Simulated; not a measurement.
Reactions of C4H4ClF, SMILES `C#CC(F)CCl`.

Isolated molecules relaxed with PBE0-D4/def2-TZVP; ΔE leaves out vibrations. CBS: MP2 limit from def2 TZ/QZ plus the TZ coupled-cluster correction, frozen cores. This one scheme is used for every species, atoms too. Functionals use def2-TZVPP. B3LYP here is the variant with VWN-RPA as its local correlation; programs differ in this. No spin–orbit coupling; open shells (•) take unrestricted orbitals. Spin–orbit coupling would lower the free atoms: a little for C, Cl, F. def2 core potentials past Kr. For Sb, Sn outer-core shells are correlated without core-valence functions, so the limit isn't a true one: a few kJ/mol of doubt a bond, and 10 to 20 or more in all where bonds break to atoms. One conformer a species, not always the lowest.

```json
{"reaction": "`C#CC(F)CCl` + H₂ → `C#CC(C)F` + HCl", "B3LYP-D4 (eV)": "-0.93"}
{"reaction": "`C#CC(F)CCl` → `FC#CCCCl`", "B3LYP-D4 (eV)": "0.49"}
{"reaction": "`C#CC(F)CCl` + CH₃OH → `COC(F)CCl` + acetylene", "B3LYP-D4 (eV)": "-0.04"}
{"reaction": "`C#CC(F)CCl` → `FC1=CCC1Cl`", "B3LYP-D4 (eV)": "-0.44"}
{"reaction": "`C#CC(F)CCl` → `C#CC(C)(F)Cl`", "B3LYP-D4 (eV)": "-0.11"}
{"reaction": "`C#CC(F)CCl` → 4 C• + Cl• + F• + 4 H•", "B3LYP-D4 (eV)": "42.44"}
{"reaction": "`C#CC(F)CCl` + `[SnH4]` → `C#C[CH](F)[SnH3]` + `CCl`", "B3LYP-D4 (eV)": "-0.04"}
{"reaction": "`C#CC(F)CCl` + `[OH][SbH2]` → `C#C[O][SbH2]` + `FCCCl`", "B3LYP-D4 (eV)": "0.32"}
{"reaction": "`C#CC(F)CCl` + CH₄ → `C#CC(C)F` + `CCl`", "B3LYP-D4 (eV)": "0.03"}
{"reaction": "`C#CC(F)CCl` + H₂ → `C#CCCCl` + H–F", "B3LYP-D4 (eV)": "-1.09"}
```

Q: Give the CCSD(T)/CBS values in the same order. (Best estimate.)

A: The calculation gave: -0.93, 0.56, -0.04, -0.44, -0.11, 42.50, -0.02, 0.50, 0.04, -1.21 eV.

Largest T1 diagnostic: 0.015, for `C#C[O][SbH2]`.

Wall times of runs on species here (2 to 12 atoms): PBE0-D4/def2-TZVPP single point (19 runs), 0.05 to 3.9 s each; B3LYP-D4/def2-TZVPP single point (19 runs), 0.1 to 7 s each; PBE0-D4/def2-TZVP relaxation (19 runs), 0.15 to 40 s each; PBE0-D4/def2-TZVP vibrational analysis (12 runs), 0.15 s to 3.2 min each. They ran on 2 to 4 threads of various AMD EPYC, Arm Neoverse and Intel Xeon processors (where recorded). Some hosts were shared, so the times are rough. The program was a development build.
